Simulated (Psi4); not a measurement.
C2H5Se, doublet, at a GFN2-xTB geometry. Base run: PBE0/6-31G* (Psi4).

Geometry (Å):
```xyz
8

C     -2.0596    -0.4461     0.1476
C     -0.6517    -1.0013     0.2194
Se     0.7189     0.3769    -0.0959
H     -2.2556    -0.0186    -0.8335
H     -2.7783    -1.2437     0.3279
H     -2.2069     0.3288     0.8969
H     -0.4908    -1.7721    -0.5353
H     -0.4419    -1.4231     1.2030
```
Charge 0, spin multiplicity 2.
Orbitals are unrestricted.
All else is at Psi4's defaults (density fitting, Cartesian functions).
Base energy -2479.91112 Eh.

Variants of this job, named by their change:

| change | ΔE vs base (kcal/mol) | <S^2> | SCF cycles | dipole (D) | outcome |
|---|---|---|---|---|---|
| base | 0.000 | 0.753 | 9 | 1.80 | converged |
| charge = 1; multiplicity = 1 | 234.8 | 0.000 | 9 | - | converged |
| charge = 1; multiplicity = 3 | 197.7 | 2.006 | 9 | - | converged |
| charge = 0; multiplicity = 4 | 109.5 | 3.753 | 10 | 0.99 | converged |
| charge = 2; multiplicity = 2 | - | - | - | - | not converged |
| charge = -1; multiplicity = 1 | -34.95 | 0.000 | 8 | - | converged |
| charge = 0; multiplicity = 6 | 326.3 | 8.753 | 11 | 1.12 | converged |

Open shells are given as the SCF converged; they aren't shown to be the lowest states, and a large step between rows can be another state.

All states are at the same geometry, so the differences are vertical. Another spin state of an ion may lie lower. Anions depend strongly on diffuse functions, and one that lies above the neutral species isn't bound at this level. A row whose <S^2> is well above S(S+1) is a mixture of spin states.
